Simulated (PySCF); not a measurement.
tetraarsenic (As$_{4}$), singlet, geometry from GFN2-xTB; BLYP/STO-3G run with PySCF.

Starting point, a job that works:

Input for PySCF:
```python
from pyscf import gto, scf, dft

mol = gto.M(
    atom='''
As   -0.98818600    0.08569794   -1.07294968
As    0.66338791    1.29259141    0.15556555
As    0.99228668   -1.01989496   -0.33205142
As   -0.66748859   -0.35839439    1.24943554
''',
    basis='sto-3g',
    verbose=4,
)

mf = dft.RKS(mol)
mf.xc = 'blyp'
mf.kernel()
```

It converges to -8842.04808 Eh.

Edit:
```diff
 ''',
-    basis='sto-3g',
+    basis='stto-3g',
 )
```

**Question.** What happens when this is run?

**Answer.** The basis name is misspelt as stto-3g. The program stops before any SCF cycle: `pyscf.lib.exceptions.BasisNotFoundError: stto-3g`.

Edit:
```diff
 mf.xc = 'blyp'
-mf.kernel()
+mf.kernel
+print('E =', mf.e_tot)
```

**Question.** Predict the outcome of the edited job.

**Answer.** mf.kernel was named but not called. No SCF is run; the script ends without an error and prints an energy of 0.

Edit:
```diff
     basis='sto-3g',
+    unit='Bohr',
 )
```

**Question.** Predict the outcome of the edited job.

**Answer.** unit='Bohr' was typed over coordinates in ångström. The run ends without an error, but with the wrong result: -8830.81415 Eh against -8842.04808 Eh for the correct input (11.23 Eh). Signs: nuclear repulsion 2738.34 Eh in place of 1449.07 Eh.

Edit:
```diff
-As    0.66338791    1.29259141    0.15556555
+As    0,66338791    1.29259141    0.15556555
```

**Question.** What happens when this is run?

**Answer.** A coordinate of atom 2 has a decimal comma. PySCF reads the comma as a separator and, with no error, puts the atom at (0, 66338791, 1.29) Å, far from the other three. The restricted SCF on this geometry doesn't converge in 50 cycles: `SCF not converged.`
